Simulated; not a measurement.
Cost and result up the ladder for Cu(IMe)F (C₅H₈CuFN₂) (17 atoms). The state is a singlet with charge 0. Geometry: PBE-D4/def2-SVP.

```xyz
17

Cu    0.112    1.242   -2.016
C     0.026    0.274   -0.443
N    -0.837    0.447    0.613
C    -1.865    1.473    0.640
C    -0.599   -0.475    1.621
C     0.444   -1.258    1.197
N     0.809   -0.787   -0.055
C     1.878   -1.329   -0.876
H    -2.876    1.019    0.686
H    -1.727    2.146    1.509
H    -1.771    2.059   -0.295
H    -1.182   -0.503    2.547
H     0.948   -2.099    1.683
H     1.918   -0.727   -1.805
H     2.852   -1.259   -0.352
H     1.678   -2.388   -1.136
F     0.192    2.165   -3.515
```

The program on 4 threads of Intel Xeon Platinum 8259CL on a shared host. Times are rough, and most runs start from the orbitals of an earlier one. r2SCAN0-D4/def2-TZVP serves as the yardstick here, not as an exact answer. Differences are given only for rows in sets of like size (and for xTB, whose basis is part of the method), since another set adds its own error. Binding counts from free atoms at the same level (Cu doublet, C triplet, N quartet, H doublet, F doublet; other spins of the atoms weren't run), without zero-point energy or a counterpoise term.

The 6-31G sets use Cartesian d functions. Correlated methods freeze 17 core orbitals. The rows differ in basis, and correlated rows in double-zeta sets carry the largest basis error.

Correlated methods converge slowly with the basis, most of all in double-zeta sets.

| level | functions | binding energy per atom (eV) | difference from r2SCAN0-D4/def2-TZVP (eV) | remarks |
| --- | --- | --- | --- | --- |
| PBE0-D4/def2-TZVP (with forces) | 341 | 4.30 | 0.12 | – |
| PBE0-D4/def2-SVP | 183 | 4.37 | – | – |
| BLYP-D4/def2-TZVP | 341 | 4.30 | 0.12 | – |
| PBE-D4/def2-TZVPD | 419 | 4.44 | 0.26 | – |
| HF/6-31G | 117 | 2.83 | – | – |
| r2SCAN0-D4/def2-TZVP | 341 | 4.18 | 0.00 | – |
| PBE-D4/def2-SVP | 183 | 4.51 | – | – |
| PBE-D4/def2-TZVP | 341 | 4.44 | 0.26 | – |
| r2SCAN-D4/def2-TZVP | 341 | 4.29 | 0.11 | – |
| PBE0-D4/def2-TZVPD | 419 | 4.30 | 0.12 | – |
| CCSD(T)/def2-SVP | 183 | 4.06 | – | test for broken spin undecided |
| MP2/def2-TZVP | 341 | 4.22 | 0.04 | test for broken spin undecided |
| BLYP-D4/def2-TZVPD | 419 | 4.31 | 0.13 | – |
| BHLYP-D4/def2-TZVP | 341 | 4.08 | -0.10 | – |

Problem. Estimate how long each takes.

Solution. HF/6-31G 2.7 s; PBE-D4/def2-SVP 4.5 s; PBE0-D4/def2-SVP 7.5 s; BLYP-D4/def2-TZVP 9 s; PBE-D4/def2-TZVP 9 s; r2SCAN-D4/def2-TZVP 13 s; BLYP-D4/def2-TZVPD 14 s; PBE-D4/def2-TZVPD 15 s; BHLYP-D4/def2-TZVP 18 s; MP2/def2-TZVP 19 s; r2SCAN0-D4/def2-TZVP 24 s; PBE0-D4/def2-TZVP (with forces) 28 s; PBE0-D4/def2-TZVPD 31 s; CCSD(T)/def2-SVP 2.7 min. On shared hardware such times vary by a factor of up to 3.
